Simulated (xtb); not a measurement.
H3Cl3GaN, triplet, at the geometry of the source list (GFN-xTB shapes and energies of metal compounds can be far from the true ones) (a higher spin typed on purpose: for a closed-shell molecule this is an excited state).

The xtb input:
```
$ xtb mol.xyz --gfn 2 --uhf 2 --etemp 3000 --json

# file mol.xyz
8

Ga    -0.05630000     0.79050000     0.85770000
Cl     1.99400000     1.23270000     0.96550000
Cl    -0.88350000    -0.45510000     2.33240000
Cl    -1.31960000     2.16210000    -0.10850000
N      0.05360000    -0.75350000    -0.81750000
H     -0.63240000    -0.54040000    -1.53910000
H     -0.13650000    -1.68460000    -0.45200000
H      0.98070000    -0.75170000    -1.23850000
```

Task: What partial charges in atom order does GFN2-xTB (xtb 6.7.1) give?

Result: Ga1 -0.15, Cl2 -0.05, Cl3 -0.05, Cl4 -0.05, N5 -0.31, H6 0.21, H7 0.21, H8 0.21

Task: What is the computed total energy (a free energy at this electronic temperature) (GFN2-xTB)?

Result: -19.3161 Eh

Task: Predict the dipole moment from GFN2-xTB.

Result: 5.55 D
